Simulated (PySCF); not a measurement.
All of these have the formula CH9ClO2Si3. Computed with TDDFT B3LYP/def2-SVPD, vertical, gas phase, core orbitals frozen in the response in PySCF 2.14.0, density-fitted response routines. Geometries: GFN2-xTB; one conformer of each isolated species. Triplets are in the Tamm–Dancoff approximation.

A. `CO[Si@@H]([SiH3])O[SiH2]Cl`
B. `[SiH3][Si@@](O[SiH2]O)(C)Cl`
C. `CO[SiH2]O[SiH2][SiH2]Cl`
D. `[SiH2](OC[SiH3])O[SiH2]Cl`

Lowest singlet levels (six at most, fewer where fewer were computed) with oscillator strengths:

1. 191 nm (f 0.047); 188 nm (f 0.037); 179 nm (f 0.022); 171 nm (f 0.083); 168 nm (f 0.005); 165 nm (f 0.002); T1 5.87 eV
2. 177 nm (f 0.004); 175 nm (f 0.031); 170 nm (f 0.009); 166 nm (f 0.011); 163 nm (f 0.001); 161 nm (f 0.004); T1 6.76 eV
3. 208 nm (f 0.016); 191 nm (f 0.001); 189 nm (f 0.000); 182 nm (f 0.009); 180 nm (f 0.017); 176 nm (f 0.003); T1 5.42 eV
4. 192 nm (f 0.038); 185 nm (f 0.010); 175 nm (f 0.008); 172 nm (f 0.003); 169 nm (f 0.005); 168 nm (f 0.010); T1 5.80 eV

Question: Match each spectrum to its molecule.

Answer: 1 = B, 2 = D, 3 = C, 4 = A.
- A: S1 at 6.47 eV, HOMO→LUMO (95%); Löwdin shares by element: HOMO silicon 38% or more, oxygen 22% or more, hydrogen 13% or more (atoms not listed hold the other 27%); LUMO silicon 50% or more, hydrogen 19% or more (atoms not listed hold the other 31%); HOMO -7.83 and LUMO -0.44 eV.
- B: S1 at 6.49 eV, HOMO→LUMO (94%); Löwdin shares by element: HOMO silicon 37% or more, oxygen 16% or more, chlorine 13% (atoms not listed hold the other 34%); LUMO silicon 48% or more, chlorine 13%, oxygen 6% or more (atoms not listed hold the other 33%); HOMO -7.82 and LUMO -0.43 eV.
- C: S1 at 5.97 eV, HOMO→LUMO (98%); Löwdin shares by element: HOMO silicon 40% or more, chlorine 31%, oxygen 13% or more (atoms not listed hold the other 17%); LUMO silicon 50% or more, chlorine 11%, hydrogen 7% or more (atoms not listed hold the other 32%); HOMO -7.80 and LUMO -0.84 eV.
- D: S1 at 7.00 eV, HOMO→LUMO (72%), HOMO-1→LUMO (20%); Löwdin shares by element: HOMO oxygen 36% or more, carbon 16%, silicon 11% or more, hydrogen 9% or more (atoms not listed hold the other 29%); LUMO silicon 31% or more, carbon 13%, oxygen 8% or more (atoms not listed hold the other 48%); HOMO -8.17 and LUMO -0.15 eV.
A and B have S1 within 0.02 eV of each other; their strongest listed levels stand at 6.47 eV (f 0.038) and 7.27 eV (f 0.083).

Time and hardware: 4 timed runs behind this (TDDFT B3LYP/def2-SVPD; inputs of 16 atoms) needed 53 s to 1.9 min of wall time each, on one thread of Arm Neoverse N1 or Arm Neoverse V2. The hosts were shared with other jobs.
